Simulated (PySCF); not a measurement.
Screening by computed properties: pick the candidate that meets the target.

All species are isolated and taken at one optimised geometry, non-relativistic unless stated; the electronic structure was computed with PySCF and density fitting.

The conformers computed, where there is a choice (atom-mapped SMILES and torsion angles):
- `[H]/[N:1]=[CH:2]\[C@@H:3]([SiH3:4])[CH2:5][SiH3:6]`: N1–C2–C3–Si4 92°, C2–C3–C5–Si6 66°
- `[CH3:1][CH2:2][n:3]1[cH:4][c:5]([O:6][CH3:7])[cH:8][n:9]1`: C1–C2–N3–C4 -80°, C4–C5–O6–C7 179°
- `[CH3:1][N:2]([CH3:3])[Si@@H:4]([CH3:5])[S:6][SiH2:7][NH2:8]`: C1–N2–Si4–C5 50°, N2–Si4–S6–Si7 -170°, Si4–S6–Si7–N8 76°, H–N8–Si7–S6 175°, H–N8–Si7–S6 36°
- `[CH3:1][S:2][SiH2:3][NH:4][SiH2:5][N:6]([CH3:7])[CH3:8]`: C1–S2–Si3–N4 180°, S2–Si3–N4–Si5 -170°, Si3–N4–Si5–N6 -161°, N4–Si5–N6–C7 43°
- `[CH3:1][Si:2]([Cl:3])([Cl:4])[Si:5]([CH3:6])([Cl:7])[Cl:8]`: C1–Si2–Si5–C6 180°
- `[CH3:1][CH:2]([CH3:3])[c:4]1[n:5][cH:6][cH:7][cH:8][p:9]1`: C1–C2–C4–N5 -61°
- `[CH3:1][P:2]([CH3:3])[P:4]([CH3:5])[CH3:6]`: C1–P2–P4–C5 180°
- `[CH3:1][CH2:2][O:3][CH2:4][n:5]1[cH:6][cH:7][n:8][cH:9]1`: C1–C2–O3–C4 177°, C2–O3–C4–N5 -69°, O3–C4–N5–C6 -71°

Question: Wanted: smallest rotational constant between 0.7 GHz and 0.94 GHz (GFN2-xTB) and HOMO energy below -6.2 eV (PBE0/pcSseg-1), at GFN2-xTB geometries. Which candidate meets both?
A. `Cl[Si](C)(Cl)[Si](Cl)(C)Cl`
B. `[H]/N=C\[C@@H]([SiH3])C[SiH3]`
C. `CC(C)c1ncccp1`
D. `CCn1cc(OC)cn1`
E. `C[Si@@H](S[SiH2]N)N(C)C`
F. `CS[SiH2]N[SiH2]N(C)C`

Answer: C. Computed values:
```csv
species,smallest rotational constant,HOMO energy
CS[SiH2]N[SiH2]N(C)C,0.389 GHz,-6.48 eV
Cl[Si](C)(Cl)[Si](Cl)(C)Cl,0.458 GHz,-8.21 eV
C[Si@@H](S[SiH2]N)N(C)C,0.554 GHz,-6.30 eV
CCn1cc(OC)cn1,0.809 GHz,-6.10 eV
CC(C)c1ncccp1,0.888 GHz,-6.95 eV
[H]/N=C\[C@@H]([SiH3])C[SiH3],0.984 GHz,-7.28 eV
```

Question: Wanted: dipole moment below 0.5 D (PBE0/pcSseg-1) and HOMO–LUMO gap below 6.8 eV (PBE0/pcSseg-1), at GFN2-xTB geometries. Which candidate meets both?
A. `[H]/N=C\[C@@H]([SiH3])C[SiH3]`
B. `CCN1C=C(OC)C=N1`
C. `CC(C)c1ncccp1`
D. `P(P(C)C)(C)C`
E. `CCOCn1ccnc1`

Answer: D. Computed values:
| species | dipole moment | HOMO–LUMO gap |
| --- | --- | --- |
| P(P(C)C)(C)C | 0.00 D | 6.38 eV |
| CCN1C=C(OC)C=N1 | 0.99 D | 6.66 eV |
| CC(C)c1ncccp1 | 1.25 D | 5.18 eV |
| [H]/N=C\[C@@H]([SiH3])C[SiH3] | 2.47 D | 6.96 eV |
| CCOCn1ccnc1 | 3.08 D | 7.21 eV |

Time and hardware: 8 timed runs behind this (PBE0/pcSseg-1 NMR shielding; inputs of 14 to 22 atoms) needed 22 s to 2.6 min of wall time each (median 42 s), on one thread of various Arm Neoverse and Intel Xeon processors (where recorded). Some hosts were shared with other jobs, which can slow a run.
